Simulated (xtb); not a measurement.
GeI₄, triplet, geometry from GFN2-xTB (a higher spin typed on purpose: for a closed-shell molecule this is an excited state). Base run: GFN1-xTB (xtb).

Geometry (Å):
```xyz
5

I     -0.6423     2.8051    -0.7445
Ge    -0.2633     0.0430    -0.1147
I     -1.7007    -2.4221    -0.2762
I      0.4712     0.1249     2.4585
I      2.0307    -0.5338    -1.3686
```
Charge 0, spin multiplicity 3.
All else is at xtb's defaults.
Base energy -17.56765 Eh.

Variants of this job, named by their change:

```csv
change,ΔE vs base (kcal/mol),SCF cycles,dipole (D)
base,0.000,16,0.28
charge = 0; multiplicity = 5,128.9,22,0.74
charge = 1; multiplicity = 4,314.4,19,-
charge = 2; multiplicity = 3,701.4,22,-
charge = 0; multiplicity = 7,269.4,21,0.29
charge = 1; multiplicity = 2,262.4,16,-
charge = 0; multiplicity = 1,-50.42,12,1.18
charge = -1; multiplicity = 2,-187.3,13,-
```

All states are at the same geometry, so the differences are vertical. In GFN-xTB differences between charges lack an empirical shift and aren't ionisation energies, and spin states lack spin polarisation.
